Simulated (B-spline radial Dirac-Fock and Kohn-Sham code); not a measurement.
How the binding energies of Ra²⁴⁺ add up

System: radium as Ra²⁴⁺, configuration 1s2 2s2 2p6 3s2 3p6 3d10 4s2 4p6 4d10 4f14 5s2 5p2; nuclear rms radius 5.7211 fm (A = 226).

Level of theory: ΔSCF Dirac-Fock with Breit, self-energy and vacuum polarisation, finite nucleus, configuration average; a radial B-spline solver. Electron correlation is not included. Energies are counted from the vacuum level.

All terms are in eV, carry their sign (relaxation lowers the binding energy) and add up to the binding energy; ⟨r⟩ is the mean radius of the orbital in the initial state.

```
  subshell  −ε (Koopmans)  relaxation    Gaunt  retardation      QED  binding energy  ⟨r⟩ (bohr)
    K (1s)       105263.2      -87.19  -454.60        43.43  -218.76        104546.1       0.015
   L1 (2s)        19998.5      -47.60   -54.10         4.13   -35.19         19865.7       0.060
L2 (2p1/2)        19250.4      -52.96   -91.60         9.07    -2.04         19112.9       0.049
L3 (2p3/2)        16169.4      -47.84   -59.43        13.77    -4.37         16071.5       0.059
   M1 (3s)         5480.2      -22.44   -10.73         0.83    -8.30          5439.6       0.157
M2 (3p1/2)         5142.3      -23.85   -18.19         1.54    -0.72          5101.0       0.148
M3 (3p3/2)         4431.6      -21.13   -11.45         2.79    -1.16          4400.7       0.165
M4 (3d3/2)         3893.9      -24.42    -8.33         0.84     0.59          3862.5       0.143
M5 (3d5/2)         3747.5      -23.50    -5.90         0.91     0.21          3719.2       0.148
   N1 (4s)         1816.0       -5.72    -2.68         0.23    -2.18          1805.6       0.342
N2 (4p1/2)         1663.9       -5.89    -4.44         0.39    -0.15          1653.8       0.341
N3 (4p3/2)         1478.5       -4.69    -2.64         0.71    -0.27          1471.6       0.374
N4 (4d3/2)         1234.2       -4.93    -1.59         0.16     0.16          1228.0       0.372
N5 (4d5/2)         1199.1       -4.57    -1.02         0.19     0.07          1193.8       0.382
N6 (4f5/2)          879.6       -5.17    -0.21        -0.02     0.14           874.3       0.371
N7 (4f7/2)          870.8       -4.97     0.05        -0.01     0.11           866.0       0.376
   O1 (5s)          780.7       -0.57    -0.80         0.07    -0.62           778.8       0.682
 O2,3 (5p)          688.2       -0.44    -0.93         0.18    -0.06           687.0       0.753
```

For the deepest level, K (1s), the Breit terms make up -0.393 % of the binding energy, QED -0.209 % and orbital relaxation -0.083 %.

Spin-orbit splittings: 2p 3041.4 eV, 3p 700.4 eV, 3d 143.3 eV, 4p 182.2 eV, 4d 34.18 eV, 4f 8.33 eV.

Going to the tabulated ground configuration of the next ion removes an electron from O2,3 (5p), computed at 687.0 eV. NIST lists 740 ± 40 eV as the ionisation energy of this species (theoretical), +53.02 eV from the computed value. Where a p, d or f shell is open in either ion the computed value averages over both j values and all terms, while the table refers to the lowest levels; that difference holds spin-orbit splitting (largest in heavy or highly charged ions), term energies where several electrons share open shells, and correlation, and it can reach 10 % or more.
